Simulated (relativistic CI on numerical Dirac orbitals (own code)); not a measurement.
What each ingredient does to the levels of Lr XLIV

Base calculation: Dirac-Coulomb-Breit CI, KLI orbitals optimised for each configuration, QED by a radiative potential, unscaled Slater integrals.

Configurations in the expansion (outside the closed core [Ar] 3d10 4s2): 4p⁶4d¹⁰4f¹⁴, 4p⁶4d¹⁰4f¹³5s, 4p⁶4d¹⁰4f¹²5s², 4p⁶4d¹⁰4f¹³5p, 4p⁶4d¹⁰4f¹²5s5p, 4p⁶4d¹⁰4f¹³5d, 4p⁶4d¹⁰4f¹²5p², 4p⁶4d⁹4f¹⁴5s, 4p⁶4d¹⁰4f¹²5s5d, 4p⁶4d⁹4f¹³5s², 4p⁶4d¹⁰4f¹³5f, 4p⁶4d¹⁰4f¹²5p5d, 4p⁶4d⁹4f¹³5s5p, 4p⁶4d⁹4f¹⁴5p, 4p⁶4d¹⁰4f¹³6s, 4p⁶4d¹⁰4f¹³5g, 4p⁶4d¹⁰4f¹²5d², 4p⁶4d⁹4f¹³5p², 4p⁶4d⁹4f¹³5s5d, 4p⁶4d¹⁰4f¹³6p, 4p⁶4d⁸4f¹⁴5s², 4p⁶4d⁹4f¹⁴5d, 4p⁵4d¹⁰4f¹³5s², 4p⁶4d¹⁰4f¹³6d, 4p⁶4d⁹4f¹³5p5d, 4p⁵4d¹⁰4f¹⁴5s, 4p⁶4d⁸4f¹⁴5s5p, 4p⁵4d¹⁰4f¹³5s5p, 4p⁶4d¹⁰4f¹³6f, 4p⁶4d⁹4f¹⁴5f, 4p⁶4d¹⁰4f¹³7s, 4p⁶4d⁹4f¹³5d², 4p⁶4d⁸4f¹⁴5p², 4p⁶4d⁸4f¹⁴5s5d, 4p⁶4d¹⁰4f¹³7p, 4p⁵4d¹⁰4f¹⁴5p. Levels of other configurations are missing.

Variants: (1) only the first 3 configurations. Shifts of the energy above 4p⁶4d¹⁰4f¹⁴ ¹S0, in eV, for the lowest level and the first level of each name with at least 55 % of one term (blank where a level changes its place among those of its configuration and J or its character, or is not in the variant):

```
             Level     Base    Δ(1)
   4p⁶4d¹⁰4f¹⁴ ¹S0    0.000   0.000
4p⁶4d¹⁰4f¹³5s ³F°4  299.013  +0.036
4p⁶4d¹⁰4f¹³5s ³F°2  322.165  +0.091
 4p⁶4d¹⁰4f¹³5p ³D3  392.234        
 4p⁶4d¹⁰4f¹³5p ³G3  415.535        
 4p⁶4d¹⁰4f¹³5p ³G5  553.210        
 4p⁶4d¹⁰4f¹³5p ³F4  557.203        
 4p⁶4d¹⁰4f¹³5p ³D1  574.435        
4p⁶4d¹⁰4f¹²5s² ³H6  608.845  +1.301
4p⁶4d¹⁰4f¹²5s² ³F4  610.645  +1.518
4p⁶4d¹⁰4f¹²5s² ³P0  628.986  +2.241
4p⁶4d¹⁰4f¹²5s² ³H5  631.208  +1.290
4p⁶4d¹⁰4f¹²5s² ³F3  634.121  +1.488
4p⁶4d¹⁰4f¹²5s² ³P2  640.338  +1.706
```

At this charge energies of transitions that change n are usually good to better than 1 %, and those within a shell (Δn = 0) to a few per cent.

Ionisation energy from the two ground configurations alone: base 2168.68 eV. The NIST ASD value (theoretical) is 2010 eV. The gap of more than 2 % comes from missing correlation, or from a tabulated value that is itself an estimate.

LS names give the leading component of a level, which can be under half, so a name can repeat, a term be missing and a line seem to break the LS rules.

Of two timed runs behind this, the shorter took 0.23 s of wall time and the longer 7.9 s, on one thread (processor not recorded).
